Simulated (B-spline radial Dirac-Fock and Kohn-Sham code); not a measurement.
**3d3/2 emission of Hs⁺**

System: the Hs⁺ ion, configuration [Rn] 5f14 6d5 7s2 (predicted ground configuration).

These are calculated numbers from a radial finite-basis atomic code; the model is a relativistic independent-particle model: LDA orbitals of the hole state, radiative multipoles to third order, Auger rates from the Coulomb interaction with a continuum orbital, Dirac-Fock energies.

```
 line  multipole  energy (eV)  width (meV)  share (%)
  Mζ2         E1       3555.4         21.1       4.03
M4-N3         E1       4150.3         1.43      0.272
   Mβ         E1       5089.4          430       81.9
M4-O2         E1       5394.2         5.42       1.03
M4-O3         E1       5556.3        0.375     0.0713
M4-P2         E1       5880.8         1.08      0.206
M4-O6         E1       5908.6         65.4       12.5
```

The listed lines hold 99.9 % of the radiative rate. The radiative width is 0.525 eV in the length form and 0.529 eV in the velocity form; the two differ because the transition energies are not eigenvalue differences of the potential that gave the orbitals.
